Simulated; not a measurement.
Consider the ligand exchange at the Si–O bond: `BO[SiH2]C` + `C#CSS` → `C#CSS[SiH2]C` + `BO`.

Program: an electronic-structure code. Geometries: PBE0-D4/def2-TZVP. ΔE: electronic, gas phase. CCSD(T)/CBS is the MP2 limit (def2-TZVPP, def2-QZVPP) plus CCSD(T) − MP2 in def2-TZVPP, frozen cores. This one scheme is used for every species. Functionals use def2-TZVPP. One conformer a species, not always the lowest.

Problem. Is it downhill or uphill in electronic energy at CCSD(T)/CBS, and by how much? (Best estimate.)

Solution. The calculation gave: Uphill: ΔE = +5.9 kcal/mol.

Problem. What do these levels give: PBE0-D4, ωB97X-V, ωB97M-V, PBE0, HF/def2-QZVPP, SCS-MP2/def2-QZVPP? (Best estimate.)

Solution. The program gave: PBE0-D4 3.7, ωB97X-V 6.6, ωB97M-V 6.4, PBE0 4.8, HF/def2-QZVPP 12.6, SCS-MP2/def2-QZVPP 6.8 kcal/mol.

Largest T1 diagnostic among the species: 0.014.

In def2-TZVPP, CCSD(T) changes the Hartree–Fock value by −5.7 kcal/mol (the triples alone add −1.2 kcal/mol) and MP2 changes it by −7.0 kcal/mol. The D4 term adds −2.0 kcal/mol with B3LYP and −1.1 kcal/mol with PBE0; it sums over pairs of atoms, weighted by their polarisabilities, and B3LYP, whose exchange is more repulsive, gets the larger term.

B3LYP here is the variant with VWN-RPA as its local correlation; programs differ in this.

Wall-clock times of runs on species here (5 to 12 atoms): PBE0-D4/def2-TZVPP single point (4 runs), 0.65 to 3.9 s each on 2 threads, plus one NVIDIA H100 GPU for one of the runs; PBE0-D4/def2-TZVP vibrational analysis (3 runs), 13 s to 1.9 min each on 2 threads. They ran on various AMD EPYC and Arm Neoverse processors (where recorded). Some hosts and some GPUs were shared, so the times are rough. The program was a development build.
